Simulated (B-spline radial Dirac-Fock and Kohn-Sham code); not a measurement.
Z = 100 (fermium), transition energy 314 keV. Level of theory: a Dirac-Hartree-Slater potential of the neutral atom with a Latter tail (no hole, which puts coefficients of high multipoles low close above an edge), finite nucleus with surface currents; a radial finite-basis atomic code. Subshells that would emit electrons below 1 keV are left out.

Q: A pure transition shows α(K) = 6.50, L1/L2 = 4.26 and L1/L3 = 2.51. What is its multipolarity?
A. E3
B. E1
C. M2
D. E4
E. M1
F. E2
G. M3
H. M4

A: G. For comparison, α(K), L1/L2, L1/L3 are E1 0.0338, 2.79, 5.42; E2 0.0789, 0.272, 0.900; E3 0.190, 0.174, 0.809; E4 0.428, 0.146, 0.776; M1 1.42, 6.49, 286; M2 3.49, 5.66, 12.6; M4 11.9, 3.39, 1.04.

Values without a named source are computed, but for edge energies of neutral atoms, which are taken from tables.
